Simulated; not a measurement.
Po III, configuration [Hg] 6p2. Method: Dirac Kohn-Sham, PBE, spin-unpolarised, spherical densities, point nucleus; open shells fill j = l - 1/2 first; computed with a radial shooting solver on a logarithmic mesh with Libxc functionals.

Spin-orbit splittings of the eigenvalues, e(l+1/2) - e(l-1/2), with zeta = 2 splitting/(2l+1) and mean radii in bohr:

shell  occ.  splitting (eV)  zeta (eV)  <r> j=l-1/2  <r> j=l+1/2
2p        6            2457       1638      0.05291      0.06208
3p        6           552.1      368.0       0.1587       0.1754
3d       10           116.5      46.61       0.1521       0.1571
4p        6           137.0      91.30       0.3704       0.4052
4d       10           25.55      10.22       0.4079       0.4189
4f       14           5.977      1.708       0.4261       0.4321
5p        6           27.14      18.09       0.8595       0.9469
5d       10           3.455      1.382        1.149        1.188
6p        2           3.149      2.100        2.316        2.576

Run time: the run behind this took 0.26 s of wall time on one thread (processor not recorded).
